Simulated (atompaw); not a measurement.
# Scattering properties, PAW (atompaw) potential for tellurium

| Quantity | Value |
| --- | --- |
| Element | tellurium |
| Generator | atompaw 4.2.0.5 |
| Type | PAW |
| Functional | LDA (PW92) |
| Relativity | scalar-relativistic |
| Frozen core | [Ar] 3d10 |
| Valence charge | 24 |
| Reference configuration | 4s2 4p6 4d10 5s2 5p3.5 (charge +0.5) |
| Partial waves | 4s (bound): rc 1.05 bohr; 5s (bound): rc 1.75 bohr; 4p (bound): rc 1.25 bohr; 5p (bound): rc 1.75 bohr; 4d (bound): rc 1.75 bohr; 4d channel at -2.3 Ry: rc 1.75 bohr |
| Local potential | bessel scheme, radius 1.45 bohr |
| Core correction | smooth core density matched at 1.70 bohr |
| Augmentation charge | sinc compensation charge, radius 1.55 bohr; PAW radius 1.75 bohr; waves and projectors: custom rrkj gramschmidtortho |

The phase is arctan(r·u′/u) with u = r·R(r), unwrapped; energies in Ry, scanned from -14 to 5 Ry. A pole is an energy at which the radial function vanishes at the test radius. The pseudo phase is shifted by a multiple of π to meet the all-electron one at the reference energy, and phase errors are pseudo minus all-electron; the curves can meet again beyond the range given. Levels narrower than the energy grid can be missing from the lists of poles.

**Question.** For each channel, where are the poles, and over which energies does the pseudopotential scatter like the atom?

**Answer.**

| channel | radius (bohr) | reference energy (Ry) | poles, all-electron | poles, pseudo | unbroken range about the reference energy with phases within 0.05 rad | phase error 1 Ry above the reference energy (rad) |
| --- | --- | --- | --- | --- | --- | --- |
| s | 1.75 | -1.43 | -12.29, 4.86 | -12.29, 3.92 | below 4.8 | -0.008 |
| p | 1.75 | -0.73 | -8.54 | -8.54 | the whole range | -0.003 |
| d | 1.75 | -3.38 | -2.85 | -2.85 | below 3.4 | -0.000 |

Phases in the p channel:

| E (Ry) | all-electron | pseudo |
| --- | --- | --- |
| -14.00 | 1.397 | 1.396 |
| -13.52 | 1.392 | 1.391 |
| -13.04 | 1.387 | 1.386 |
| -12.56 | 1.381 | 1.380 |
| -12.08 | 1.374 | 1.373 |
| -11.60 | 1.366 | 1.365 |
| -11.12 | 1.356 | 1.355 |
| -10.64 | 1.343 | 1.341 |
| -10.16 | 1.323 | 1.321 |
| -9.68 | 1.284 | 1.282 |
| -9.20 | 1.151 | 1.149 |
| -8.72 | -1.337 | -1.337 |
| -8.24 | -1.675 | -1.676 |
| -7.76 | -1.732 | -1.733 |
| -7.28 | -1.760 | -1.761 |
| -6.80 | -1.780 | -1.782 |
| -6.32 | -1.798 | -1.800 |
| -5.84 | -1.815 | -1.817 |
| -5.36 | -1.833 | -1.835 |
| -4.88 | -1.853 | -1.854 |
| -4.40 | -1.875 | -1.876 |
| -3.92 | -1.900 | -1.902 |
| -3.44 | -1.931 | -1.932 |
| -2.96 | -1.969 | -1.970 |
| -2.48 | -2.017 | -2.018 |
| -2.00 | -2.080 | -2.081 |
| -1.52 | -2.167 | -2.168 |
| -1.04 | -2.294 | -2.294 |
| -0.56 | -2.486 | -2.486 |
| -0.08 | -2.783 | -2.784 |
| 0.40 | -3.198 | -3.203 |
| 0.88 | -3.632 | -3.641 |
| 1.36 | -3.960 | -3.970 |
| 1.84 | -4.174 | -4.185 |
| 2.32 | -4.314 | -4.324 |
| 2.80 | -4.409 | -4.420 |
| 3.28 | -4.478 | -4.488 |
| 3.76 | -4.530 | -4.540 |
| 4.24 | -4.570 | -4.581 |
| 4.72 | -4.603 | -4.614 |

Timing: the atompaw run behind this took 2 s of wall time on one thread (processor not recorded).
